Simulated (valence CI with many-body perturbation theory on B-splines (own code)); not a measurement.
# Lv XLVI in brief

Calculated by valence CI with perturbative core correlation (CI+MBPT): three valence electrons over a frozen Dirac-Fock core [Xe] 4f14, a basis of 7 s, 7 p, 8 d, 6 f, 4 g, 1 h functions for each j, with the one-electron correlation potential Σ1, the two-electron term Σ2, the three-electron term Σ3, Breit, model QED; selected CI, second order for the rest, scaled by the run's own slope (own B-spline code, finite nucleus).

No measured spectrum was set against this ion. As an estimate, large intervals hold to a few tenths of a per cent, small ones and those within an open d or f shell to about a per cent. Excitations out of the core, of the other parity, are not computed and may begin above about 144 eV (a cautious bound); beyond it only levels of the ground parity were kept, without lifetimes. The start configuration was taken from a lighter ion of the sequence.

Levels are named by their leading jj configuration (3d3/2^4 stands for four electrons in 3d with j = 3/2), which in mixed levels can hold well under half, so a name can repeat and another be missing.

Rates and lifetimes use the calculated energies. Strong lines usually hold to 10 to 20 %, long lifetimes can be off by a factor of two.

**Question.** What is the ground level?

**Answer.** (5d3/2^3) J=3/2, composition 43 % 5d³ ²D + 39 % 5d³ ⁴F + 13 % 5d³ ²P, g = 0.761.

**Question.** What is the ionisation energy?

**Answer.** 1795.5 eV.

**Question.** How well does LS coupling describe the low levels?

**Answer.** Among the lowest 19 levels the leading LS term, summed over configurations, holds 57 % on average. For single configurations the figures are 57 % in LS and 100 % in jj coupling. Terms mix most in the J = 3/2 level at 397500 cm⁻¹, where the leading one holds 38 %.

Cost: the run behind this took 43 s of wall time on one thread of Intel Xeon at 2.3 GHz. The host was shared, so the time is rough.
